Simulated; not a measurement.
Values are calculated unless marked as measured or tabulated.
The francium ion Fr4+, configuration [Hg] 6p3. Code: a radial shooting solver on a logarithmic mesh with Libxc functionals. Model: Dirac Kohn-Sham, PBE, spin-unpolarised, spherical densities, point nucleus; open shells are shared between the two j in proportion to 2j + 1.

Spin-orbit splittings of the eigenvalues, e(l+1/2) - e(l-1/2), with zeta = 2 splitting/(2l+1) and mean radii in bohr:

shell  occ.  splitting (eV)  zeta (eV)  <r> j=l-1/2  <r> j=l+1/2
2p        6            2910       1940      0.05011      0.05967
3p        6           660.4      440.3       0.1506       0.1679
3d       10           137.5      55.02       0.1453       0.1505
4p        6           167.1      111.4       0.3495       0.3849
4d       10           31.07      12.43       0.3850       0.3959
4f       14           7.622      2.178       0.3943       0.4000
5p        6           35.87      23.91       0.7886       0.8705
5d       10           5.031      2.012        1.009        1.040
6p        3           5.986      3.991        1.875        2.065

Cost: the run behind this took 0.25 s of wall time on one thread (processor not recorded).
